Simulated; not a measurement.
Results of a calculation; reference values are marked as such.
Question: The table gives one normalised radial function P(r) = r R(r) of Pu2+ in [Rn] 5f6 (r in bohr). Code: a radial shooting solver on a logarithmic mesh with Libxc functionals. Model: scalar-relativistic Kohn-Sham, SCAN, spin-polarised, spherical densities, finite nucleus; open shells are filled with parallel spins first (spin-orbit coupling, left out, can overturn this in heavy ions); meta-GGA in the generalised Kohn-Sham scheme; Fermi nuclear charge, rms radius 5.8948 fm.

| r | P |
|---|---|
| 0.0005324 | 0.0008 |
| 0.0007158 | 0.0013 |
| 0.0009624 | 0.0021 |
| 0.001284 | 0.0034 |
| 0.001726 | 0.0054 |
| 0.00232 | 0.0086 |
| 0.003119 | 0.0136 |
| 0.004194 | 0.0214 |
| 0.005594 | 0.0327 |
| 0.007521 | 0.0497 |
| 0.01011 | 0.0731 |
| 0.01359 | 0.1026 |
| 0.01828 | 0.1345 |
| 0.02438 | 0.1578 |
| 0.03278 | 0.1553 |
| 0.04407 | 0.1026 |
| 0.05924 | -0.0114 |
| 0.07902 | -0.1492 |
| 0.1062 | -0.2220 |
| 0.1428 | -0.1149 |
| 0.192 | 0.1480 |
| 0.2582 | 0.3117 |
| 0.3444 | 0.1241 |
| 0.463 | -0.3011 |
| 0.6225 | -0.4480 |
| 0.8369 | -0.0397 |
| 1.125 | 0.5907 |
| 1.501 | 0.8882 |
| 2.018 | 0.7435 |
| 2.713 | 0.3983 |
| 3.647 | 0.1314 |
| 4.903 | 0.0244 |

Which n and l does it have? It may be an empty orbital.

Answer: n = 6, l = 1: the number of nodes gives n - l - 1 = 4, the rise at small r (about r^(l+1), flatter next to the nucleus through relativity) gives l, and the extent must fit the shell. The curve is that of 6p up; the table hardly tells the two spins apart. 6p up: eigenvalue -36.685 eV, 4 radial nodes at r = 0.0578, 0.164, 0.377, 0.853 bohr, <r> = 1.76 bohr, 90 % of the charge inside 2.54 bohr.

Time and hardware: the calculation behind this took 0.36 s (wall time) on one thread (processor not recorded).
